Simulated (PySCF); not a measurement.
HOMO–LUMO gap of the Kohn–Sham levels of molecules with a metal or metalloid centre, at PBE and at CAM-B3LYP.

Values in eV, from PySCF. Where two bases are given, the first is that of PBE. CAM-B3LYP is a level with its own limits.

| system | basis | PBE | CAM-B3LYP | PBE − CAM-B3LYP |
|---|---|---|---|---|
| C[Si](O)(O)[SiH2][Si](C)(O)O singlet | def2-SVP | 5.36 | 9.86 | -4.50 |
| Si(Cl)(H)(SiH3)2 singlet | def2-TZVP | 4.97 | 9.28 | -4.32 |
| In(All)(OMe)2 singlet | def2-SVP | 2.82 | 6.94 | -4.12 |
| Be(Cl)(SiH3) singlet | def2-TZVP | 5.17 | 9.51 | -4.34 |
| Ga2(mu-H)2(Me)4 singlet | def2-SVP | 4.71 | 8.96 | -4.25 |
| diisopropyl selenide singlet | def2-SVP | 4.27 | 8.78 | -4.51 |
| In(H)(iPr)2 singlet | def2-SVP | 2.98 | 6.78 | -3.80 |
| Te(F)(SeH) singlet | def2-TZVP | 2.43 | 6.74 | -4.30 |
| Al(H)(Cl)2(OH2) singlet | def2-TZVP | 5.78 | 10.21 | -4.42 |
| Ga(H)2(F)(OH2) singlet | def2-TZVP | 5.52 | 9.94 | -4.42 |
| F[SiH](F)[GeH3] singlet | def2-TZVP | 6.18 | 10.65 | -4.47 |
| B(OMe)(SeH)2 singlet | def2-TZVP | 4.76 | 9.02 | -4.26 |
| Si(Cl)(I)(Me)2 singlet | def2-TZVP | 5.22 | 9.53 | -4.31 |
| B(Cl)2(OH)(NH3) singlet | def2-TZVP | 5.36 | 9.80 | -4.44 |
| C[SiH](C)[Al]([OH])[OH] singlet | def2-TZVP | 4.81 | 8.95 | -4.14 |
| F[SiH2][SiH](Cl)Cl singlet | def2-TZVP | 5.03 | 9.52 | -4.49 |
| Sn(H)(Br)2(NH2) singlet | def2-TZVP | 3.78 | 8.52 | -4.74 |
| O[Si](O)(O)[CH2][GeH3] singlet | def2-TZVP | 6.48 | 10.92 | -4.44 |
| Si(H)2(F)2 singlet | def2-TZVP | 7.74 | 12.58 | -4.84 |
| B(OH)(OMe)(OiPr) singlet | def2-SVP | 6.63 | 11.37 | -4.75 |
| Zn(OH)(SMe) singlet | def2-TZVP | 3.91 | 8.10 | -4.19 |
| Al(Cl)(Me)(SiH3) singlet | def2-TZVP | 4.04 | 8.16 | -4.12 |
| Cl[SiH2]CC[Si](Cl)(Cl)Cl singlet | def2-TZVP | 6.25 | 11.02 | -4.76 |
| Co(CO)4(H) singlet | def2-TZVP | 3.96 | 9.07 | -5.12 |

Problem. What do these rows say about the size and sign of the difference from CAM-B3LYP?

Solution. The mean difference from CAM-B3LYP is -4.42 eV (median -4.42) and the mean absolute one 4.42 eV (median 4.42); PBE lies above in 0 and below in 24 of 24 cases. It is closest for In(H)(iPr)2 singlet (-3.80), In(All)(OMe)2 singlet (-4.12), Al(Cl)(Me)(SiH3) singlet (-4.12) and furthest off for Co(CO)4(H) singlet (-5.12), Si(H)2(F)2 singlet (-4.84), Cl[SiH2]CC[Si](Cl)(Cl)Cl singlet (-4.76).
